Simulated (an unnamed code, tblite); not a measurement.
Cost and result up the ladder for AlEt2Me (C5H13Al) (19 atoms). The state is a singlet with charge 0. Geometry: PBE0-D4/def2-SVP.

| atom | x (Å) | y (Å) | z (Å) |
| --- | --- | --- | --- |
| Al1 | -0.2259 | -0.3451 | 0.0021 |
| C2 | 0.9072 | -0.0482 | -1.5876 |
| C3 | 2.3184 | -0.6346 | -1.4428 |
| H4 | 0.9807 | 1.0377 | -1.7813 |
| H5 | 0.4199 | -0.4811 | -2.4800 |
| H6 | 2.9449 | -0.4508 | -2.3325 |
| H7 | 2.8602 | -0.2035 | -0.5834 |
| H8 | 2.2995 | -1.7277 | -1.2931 |
| C9 | -0.2119 | 0.9634 | 1.4811 |
| C10 | -1.3846 | 1.9526 | 1.4325 |
| H11 | 0.7417 | 1.5217 | 1.4669 |
| H12 | -0.2300 | 0.4249 | 2.4466 |
| H13 | -1.3629 | 2.6739 | 2.2674 |
| H14 | -1.3855 | 2.5490 | 0.5039 |
| H15 | -2.3605 | 1.4404 | 1.4843 |
| C16 | -1.3853 | -1.9274 | 0.0992 |
| H17 | -2.3607 | -1.7122 | -0.3751 |
| H18 | -1.6016 | -2.2420 | 1.1333 |
| H19 | -0.9638 | -2.7912 | -0.4416 |

The unnamed code on 2 threads of AMD EPYC 7R13 on a shared host and a share (18 GiB) of an NVIDIA H100 80GB HBM3; xTB runs through tblite. Times are rough, summed over both states, and most runs start from the orbitals of an earlier one. PBE0-D4/def2-TZVP serves as the yardstick here, not as an exact answer. The other state is a triplet.

The xTB rows come from tblite. HOMO above LUMO, or a gap near zero within one spin, warns that the state may not be the lowest or that an electron is smeared out.

Run but left out: PBE-D4/def2-TZVP (triplet: an occupied level 0.19 eV above an empty one).

xTB has no spin-polarisation term.

```csv
level,functions,wall time,vertical triplet (eV),difference from PBE0-D4/def2-TZVP (eV),remarks
GFN2-xTB,42,–,4.29,-0.28,–
GFN1-xTB,55,–,5.09,0.52,–
PBE0-D4/def2-TZVP,270,19 s,4.57,0.00,–
r2SCAN-D4/def2-TZVP,270,23 s,4.31,-0.26,gap within one spin near zero (triplet)
```
